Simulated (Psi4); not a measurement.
ClCu, triplet (typed; the unrestricted solution is spin-contaminated), at a GFN2-xTB geometry (such geometries of metal compounds can be far from the true shape) (the triplet is an excited spin state: the ground state of CuCl is a closed-shell singlet).

Psi4 was given this input:
```
memory 2 GB

molecule mol {
0 3
Cu   -0.000000   -0.000000   -0.783800
Cl    0.000000    0.000000    1.337070
}

set {
  basis sto-3g
  reference uks
}

energy('pbe')
print_variables()
```

Question: What does this run give for the <S^2>, number of basis functions?

Answer: 
```json
{
  "<S^2>": "2.215",
  "number_of_basis_functions": "27"
}
```

These values belong to the state on which the SCF converged, which isn't shown to be the lowest.
